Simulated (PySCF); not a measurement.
NMR parameters of In(OMe2)Et3

In(OMe2)Et3, C8H21InO, point group C1.

Bonds: In1-O2, In1-C11, In1-C18, In1-C25, O2-C3, O2-C4, C11-C12, C18-C19, C25-C26. C3 carries H5, H6, H7; C4 carries H8, H9, H10; C11 carries H13, H14; C12 carries H15, H16, H17; C18 carries H20, H21; C19 carries H22, H23, H24; C25 carries H27, H28; C26 carries H29, H30, H31.

GIAO calculations in PySCF 2.14.0 with density-fitted response routines on the PBE0-D3(BJ)/def2-SVP structure: isolated species, scalar relativity only through the core potential, equivalent atoms averaged; basis pcSseg-1 (def2-TZVP on In).

Question: Give the isotropic shieldings (ppm) with PBE0, wB97X-D.

Answer: 
```tsv
atoms	environment	PBE0	wB97X-D
O2	oxygen bonded to 2 C, In	332.7	336.6
C3/C4	carbon bonded to O, 3 H	123.8	123.8
C12/C19/C26	carbon bonded to C, 3 H	170.5	170.7
C11/C18/C25	carbon bonded to C, In, 2 H	180.4	182.4
H5/H6/H7/H8/H9/H10	hydrogen on a carbon bonded to O	28.01	28.11
H15/H16/H17/H22/H23/H24/H29/H30/H31	hydrogen on a carbon bonded to C	30.05	30.19
H13/H14/H20/H21/H27/H28	hydrogen on a carbon bonded to C, In	30.82	31.01
HOMO–LUMO gap (eV)	–	6.23	9.60
```

Question: And the chemical shifts, against references computed in the same way?

Answer: 
```csv
atoms,"nucleus, reference",PBE0,wB97X-D
O2,"17O, H2O",1.8,-3.5
C3/C4,"13C, TMS",60.6,60.7
C12/C19/C26,"13C, TMS",13.9,13.8
C11/C18/C25,"13C, TMS",4.0,2.2
H5/H6/H7/H8/H9/H10,"1H, TMS",3.26,3.27
H15/H16/H17/H22/H23/H24/H29/H30/H31,"1H, TMS",1.22,1.19
H13/H14/H20/H21/H27/H28,"1H, TMS",0.45,0.37
```

Question: Which part of the shielding of O2 depends on the functional?

Answer: Diamagnetic: PBE0 409, wB97X-D 409 ppm; paramagnetic: PBE0 -76, wB97X-D -72 ppm. The diamagnetic part, set mainly by inner electrons, hardly moves; the paramagnetic part goes with low-lying magnetically allowed excitations and carries the spread.

In is described by an effective core potential, so it has no shielding of its own here; spin–orbit effects on the atoms bonded to it, which can be large, are absent, and the values of these neighbours are rough. Experimental scales use liquid or dissolved standards, which lie at an offset from isolated H2O (liquid H2O: subtract about 36 ppm).

Wall-clock times with 31 atoms in the input: PBE0/pcSseg-1 In:def2-TZVP NMR shielding, 2.4 min; wB97X-D/pcSseg-1 In:def2-TZVP NMR shielding, 2.5 min. They ran on 2 threads of Intel Xeon Platinum 8259CL. This isn't a like-for-like benchmark. The hosts were shared with other jobs.
